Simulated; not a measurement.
The numbers below are computed, except where a source is named.
Fr3+, configuration [Hg] 6p4. Level of theory: scalar-relativistic Kohn-Sham, PBE, spin-polarised, spherical densities, point nucleus; open shells are filled with parallel spins first (spin-orbit coupling, left out, can overturn this in heavy ions) (a radial shooting solver on a logarithmic mesh with Libxc functionals).

Unscreened Slater integrals over Kohn-Sham orbitals (eV). They are taken over the spin-up orbitals.

integral,value
"F0(6p,6p)",11.829
"F2(6p,6p)",6.5293
"F0(6p,6s)",12.832
"G1(6p,6s)",8.1253
"F0(6p,5d)",14.357
"F2(6p,5d)",4.8349
"G1(6p,5d)",1.6056
"G3(6p,5d)",1.4766
"F0(6s,6s)",14.299
"F0(6s,5d)",16.802
"G2(6s,5d)",3.1648
"F0(5d,5d)",23.746
"F2(5d,5d)",12.566
"F4(5d,5d)",8.5012

Derived for the open shells (J is the average intra-shell exchange parameter used in DFT+U). 6p: J = F2/5 = 1.306 eV.

The calculation behind this took 0.32 s (wall time) on one thread (processor not recorded).
